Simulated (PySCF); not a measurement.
Someone meant to run M06/def2-SV(P) (PySCF) on BI2, doublet, at a GFN2-xTB geometry (core potentials on I).

PySCF was given this input:
```python
from pyscf import gto, scf, dft

mol = gto.M(
    atom='''
I 
B  1 2.080233
I  2 2.080233 1 127.338392
''',
    basis='def2-sv(p)',
    ecp={'I': 'def2-sv(p)'},
    charge=0,
    spin=3,
    verbose=4,
)

mf = dft.UKS(mol)
mf.xc = 'm06'
mf.kernel()
```

What the program printed (banner, timings and long lists left out):

```
PySCF version 2.14.0

[INPUT] verbose = 4
[INPUT] num. atoms = 3
[INPUT] num. electrons = 55
[INPUT] charge = 0
[INPUT] spin (= nelec alpha-beta = 2S) = 3
[INPUT] symmetry False subgroup None
[INPUT] Mole.unit = angstrom
[INPUT] Symbol           X                Y                Z      unit          X                Y                Z       unit  Magmom
[INPUT]  1 I      0.000000000000   0.000000000000   0.000000000000 AA    0.000000000000   0.000000000000   0.000000000000 Bohr   0.0
[INPUT]  2 B      2.080233000000   0.000000000000   0.000000000000 AA    3.931070645282   0.000000000000   0.000000000000 Bohr   0.0
[INPUT]  3 I      3.341938591343   0.000000000000   1.653925129824 AA    6.315348662753   0.000000000000   3.125465525903 Bohr   0.0

nuclear repulsion = 152.29331426555
number of shells = 26
number of NR pGTOs = 146
number of NR cGTOs = 66
basis = def2-sv(p)
ecp = {'I': 'def2-sv(p)'}

******** <class 'pyscf.dft.uks.UKS'> ********
method = UKS
initial guess = minao
damping factor = 0
level_shift factor = 0
DIIS = <class 'pyscf.scf.diis.CDIIS'>
diis_start_cycle = 1
diis_space = 8
diis_damp = 0
SCF conv_tol = 1e-09
SCF conv_tol_grad = None
SCF max_cycles = 50
direct_scf = True
direct_scf_tol = 1e-13
number electrons alpha = 29  beta = 26
XC library pyscf.dft.libxc version 7.1.2
    S. Lehtola, C. Steigemann, M. J. T. Oliveira, and M. A. L. Marques,  SoftwareX 7, 1–5 (2018)
XC functionals = m06
    Y. Zhao and D. G. Truhlar,  Theor. Chem. Acc. 120, 215 (2008)
    Y. Zhao and D. G. Truhlar,  Theor. Chem. Acc. 120, 215 (2008)
radial grids:
    Treutler-Ahlrichs [JCP 102, 346 (1995); DOI:10.1063/1.469408] (M4) radial grids

becke partition: Becke, JCP 88, 2547 (1988); DOI:10.1063/1.454033
pruning grids: <function nwchem_prune>
grids dens level: 3
symmetrized grids: False
atomic radii adjust function: <function treutler_atomic_radii_adjust>
small_rho_cutoff = 0
Set gradient conv threshold to 3.16228e-05
tot grids = 57968
init E= -557.665852861007

cycle= 1 E= -617.787027966078  delta_E= -60.1  |g|=  2.5  |ddm|= 8.56

cycle= 2 E= -617.920633567052  delta_E= -0.134  |g|= 2.15  |ddm|= 7.41

cycle= 3 E= -619.758806509835  delta_E= -1.84  |g|= 0.641  |ddm|= 4.95

cycle= 4 E= -620.050834083724  delta_E= -0.292  |g|= 0.386  |ddm|=  3.9

cycle= 5 E= -620.165902700702  delta_E= -0.115  |g|= 0.0589  |ddm|= 0.468

cycle= 6 E= -620.170368524104  delta_E= -0.00447  |g|= 0.0279  |ddm|= 0.231

cycle= 7 E= -620.171078516943  delta_E= -0.00071  |g|= 0.00858  |ddm|= 0.0796

cycle= 8 E= -620.171103197233  delta_E= -2.47e-05  |g|= 0.00805  |ddm|= 0.039

cycle= 9 E= -620.171145809476  delta_E= -4.26e-05  |g|= 0.0053  |ddm|= 0.028

cycle= 10 E= -620.171175279261  delta_E= -2.95e-05  |g|= 0.000433  |ddm|= 0.0134

cycle= 11 E= -620.171175749195  delta_E= -4.7e-07  |g|= 0.000179  |ddm|= 0.00272

cycle= 12 E= -620.171175802238  delta_E= -5.3e-08  |g|= 4.9e-05  |ddm|= 0.000837

cycle= 13 E= -620.171175806123  delta_E= -3.88e-09  |g|= 1.69e-05  |ddm|= 0.000192

cycle= 14 E= -620.171175806822  delta_E= -6.99e-10  |g|= 6.68e-06  |ddm|= 6.91e-05

Extra cycle  E= -620.171175806936  delta_E= -1.13e-10  |g|= 6.19e-06  |ddm|= 3.17e-05
converged SCF energy = -620.171175806936  <S^2> = 3.7602201  2S+1 = 4.0051068
```

### Question
Diagnose this run.

### Answer
The spin was typed as 3, another state of the same parity. The run ends without an error, but with the wrong result: -620.17118 Eh against -620.30334 Eh for the correct input (82.9 kcal/mol). Signs: electrons (alpha, beta) 29, 26 in place of 28, 27; <S^2> 3.76 in place of 0.76. Mend: spin=1.
```diff
     charge=0,
-    spin=3,
+    spin=1,
 )
```
